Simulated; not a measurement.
`[CH3][SnH]([CH3])[Cl]` + `BO[SiH3]` → `[CH3][SnH]([Cl])[O][SiH3]` + `BC` at 298.15 K and 1 bar (redistribution).

Computed with an electronic-structure code on PBE0-D4/def2-TZVP structures; ΔE is electronic, products minus reactants. CBS: MP2 limit from def2 TZ/QZ plus the TZ coupled-cluster correction, frozen cores. This one scheme is used for every species. Elements past krypton have def2 core potentials. For Sn outer-core shells are correlated without core-valence functions, which leaves a few kJ/mol of doubt a bond. Each species was taken in one conformer, which may not be the lowest.

```tsv
species	CCSD(T)/CBS energy (Eh)	H − E (kJ/mol)	S (J/(mol·K))
`[CH3][SnH]([CH3])[Cl]`	-754.17727	233.7	377.3
`BO[SiH3]`	-392.11480	149.0	292.2
`[CH3][SnH]([Cl])[O][SiH3]`	-1080.43028	221.0	436.4
`BC`	-65.83255	158.6	247.5
```

H − E and S are ideal-gas, rigid-rotor, harmonic terms from PBE0-D4/def2-TZVP, for one conformer and one mirror image of each species. 1 Eh = 2625.50 kJ/mol, R = 8.31446 J/(mol·K).

**Question.** By hand: ΔE, ΔH, ΔS and ΔG.

**Answer.** ΔE = (-1080.43028) + (-65.83255) − (-754.17727) − (-392.11480) = 0.02924 Eh = 76.8 kJ/mol. Δ(H − E) = 221.0 + 158.6 − 233.7 − 149.0 = -3.1, so ΔH = 73.7 kJ/mol. ΔS = 436.4 + 247.5 − 377.3 − 292.2 = 14.4 J/(mol·K). ΔG = 73.7 − 298.15 × (14.4)/1000 = 69.4 kJ/mol.

**Question.** By hand: the equilibrium constant, and the temperature at which ΔG would vanish if ΔH and ΔS stayed fixed.

**Answer.** log₁₀ K = −ΔG/(RT ln 10) = -12.2. ΔG = 0 at ΔH/ΔS = 5118 K, far beyond where these terms or the molecules hold.

The number of gas molecules stays the same, so ΔS is small and ΔH decides. A doubt of 5 kJ/mol in ΔE shifts log₁₀ K by 0.9 here. Other conformers and mirror images would add mixing entropy, several J/(mol·K) or more a flexible species. Modes under 60 cm⁻¹, often nearly free rotors, make the harmonic entropy too high. These are equilibria of isolated gas molecules and say nothing of rates. Largest T1 diagnostic: 0.013 (customary marks: 0.02 for closed shells, 0.045 for open ones).

Wall-clock times of runs on species here (7 to 12 atoms): PBE0-D4/def2-TZVP relaxation (4 runs), 10 s to 2.2 min each on 2 to 4 threads, plus one NVIDIA H100 GPU for one of the runs; PBE0-D4/def2-TZVP vibrational analysis (4 runs), 25 s to 2.4 min each on 2 to 4 threads, plus one NVIDIA H100 GPU for one of the runs. They ran on various AMD EPYC and Arm Neoverse processors (where recorded). Some hosts and some GPUs were shared, so the times are rough. The program was a development build.
